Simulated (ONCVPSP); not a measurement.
Sn: ONCV pseudisation with LDA (Perdew-Zunger), fully relativistic reference atom.

ONCVPSP 4.0.1 was run on this input:

```
# ATOM AND REFERENCE CONFIGURATION
# atsym  z   nc   nv     iexc    psfile
  Sn 50.00    6    5        3      upf
#
#   n    l    f
    1    0    2.00
    2    0    2.00
    2    1    6.00
    3    0    2.00
    3    1    6.00
    3    2   10.00
    4    0    2.00
    4    1    6.00
    4    2   10.00
    5    0    2.00
    5    1    2.00
#
# PSEUDOPOTENTIAL AND OPTIMIZATION
# lmax
    2
#
#   l,   rc,      ep,       ncon, nbas, qcut
    0    1.15    0.00    5    9   11.20
    1    1.70    0.00    3    6    6.50
    2    1.10    0.00    4    7    7.90
#
# LOCAL POTENTIAL
# lloc, lpopt,  rc(5),   dvloc0
    4    5    0.90    6.00
#
# VANDERBILT-KLEINMAN-BYLANDER PROJECTORs
# l, nproj, debl
    0    2    2.20
    1    2    1.40
    2    3    3.40
#
# MODEL CORE CHARGE
# icmod, fcfact, rcfact
    3    4.00    1.00
#
# LOG DERIVATIVE ANALYSIS
# epsh1, epsh2, depsh
   -6.00    5.00    0.04
#
# OUTPUT GRID
# rlmax, drl
    6.00    0.01
#
# TEST CONFIGURATIONS
# ncnf
    4
# nvcnf
#   n    l    f
    5
    4    0    2.00
    4    1    6.00
    4    2   10.00
    5    0    2.00
    5    1    1.00
#
    5
    4    0    2.00
    4    1    6.00
    4    2   10.00
    5    0    2.00
    5    1    0.00
#
    5
    4    0    2.00
    4    1    6.00
    4    2   10.00
    5    0    1.00
    5    1    0.00
#
    5
    4    0    2.00
    4    1    6.00
    4    2   10.00
    5    0    1.00
    5    1    2.00
#
```

Command:

```bash
oncvpspr.x < Sn.dat > Sn.out
```

Resulting log (shortened: citation, most of the input echo, consistency checks and plot data are left out):

```
ONCVPSP  (Optimized Norm-Conservinng Vanderbilt PSeudopotential)
relativistic version 4.0.1

#   n    l    f        energy (Ha)
    1    0    2.00    -1.0643001D+03
    2    0    2.00    -1.6065793D+02
    2    1    6.00    -1.4168650D+02    -1.5015011D+02
    3    0    2.00    -3.0984644D+01
    3    1    6.00    -2.5164763D+01    -2.6709956D+01
    3    2   10.00    -1.7261218D+01    -1.7580537D+01
    4    0    2.00    -4.9077509D+00
    4    1    6.00    -3.2022187D+00    -3.4835137D+00
    4    2   10.00    -9.3555032D-01    -9.7409795D-01
    5    0    2.00    -3.9712100D-01
    5    1    2.00    -1.3706105D-01    -1.5413989D-01

Reference configufation results
  iterations    23
  all-electron total energy (Ha)   -6.17366237D+03

Begin loop to  construct optimized pseudo wave functions
and semi-local pseudopoentials for all angular momenta

Calculating optimized projector #   1

 for l=   0

    Fraction of norm inside rc  0.881176
    Optimizing pswf for qcut=  11.21 a_B^-1,  ecut=  62.88 Ha
    Residual kinetic energy error=  2.80D-05 Ha
 ERROR pspot:  first pseudo wave function has node,          program will stop
 ERROR pspot: try changing psp parameters for this l
```

The run stopped because the optimised pseudo-wave of the first projector has a node, so the radial equation cannot be inverted for a potential.

The run took about 0.19 s on one core of a shared server CPU.
